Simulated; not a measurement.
The numbers below are computed, except where a source is named.
The francium ion Fr42+, configuration [Kr] 4d9.

Code: a radial shooting solver on a logarithmic mesh with Libxc functionals. Model: Dirac Kohn-Sham, PBE, spin-unpolarised, spherical densities, point nucleus; open shells are shared between the two j in proportion to 2j + 1.

Energy parts (eV):
part                       energy
total                  -632206.53
kinetic                 760038.46
electron-nucleus      -1529653.25
Hartree                 147116.36
exchange-correlation     -9708.09

Orbitals (lengths in bohr, moments of r in powers of bohr; r(90%) holds 90 % of the orbital's charge):
| orbital | occ. | eigenvalue (eV) | r(90%) | <1/r> | small-component weight |
|---|---|---|---|---|---|
| 1s1/2 | 2 | -103066.9 | 0.0272 | 111.6 | 1.12e-01 |
| 2s1/2 | 2 | -20355.41 | 0.0968 | 27.88 | 2.61e-02 |
| 2p1/2 | 2 | -19655.88 | 0.0843 | 27.79 | 2.62e-02 |
| 2p3/2 | 4 | -16746.48 | 0.0970 | 21.36 | 2.26e-02 |
| 3s1/2 | 2 | -6398.356 | 0.234 | 10.27 | 9.00e-03 |
| 3p1/2 | 2 | -6086.650 | 0.226 | 10.16 | 8.94e-03 |
| 3p3/2 | 4 | -5415.790 | 0.248 | 8.479 | 7.92e-03 |
| 3d3/2 | 4 | -4919.970 | 0.223 | 8.359 | 7.77e-03 |
| 3d5/2 | 6 | -4780.103 | 0.229 | 8.003 | 7.51e-03 |
| 4s1/2 | 2 | -2754.721 | 0.465 | 4.730 | 3.70e-03 |
| 4p1/2 | 2 | -2616.918 | 0.465 | 4.641 | 3.62e-03 |
| 4p3/2 | 4 | -2412.092 | 0.501 | 4.070 | 3.28e-03 |
| 4d3/2 | 3.6 | -2195.211 | 0.496 | 3.940 | 3.12e-03 |
| 4d5/2 | 5.4 | -2153.403 | 0.506 | 3.819 | 3.04e-03 |

The highest occupied level is 4d5/2 at -2153.4 eV. For comparison, the ionisation energy in NIST's Atomic Spectra Database is 2182 eV (theoretical). In exact Kohn-Sham theory the highest level is minus the ionisation energy, but local and semilocal functionals leave it too shallow, through self-interaction and a potential that decays too fast; potentials with the right tail come closer. Summed over all electrons, <r^2> = 2.782 bohr^2, which gives a Langevin (diamagnetic) susceptibility term of -2.2 x 10^-6 cm^3/mol.

Beside tabulated values, note that spin-unpolarised runs miss the spin-polarisation part of the exchange energy of open shells.

The run behind this took 0.1 s (wall time) on one thread (processor not recorded).
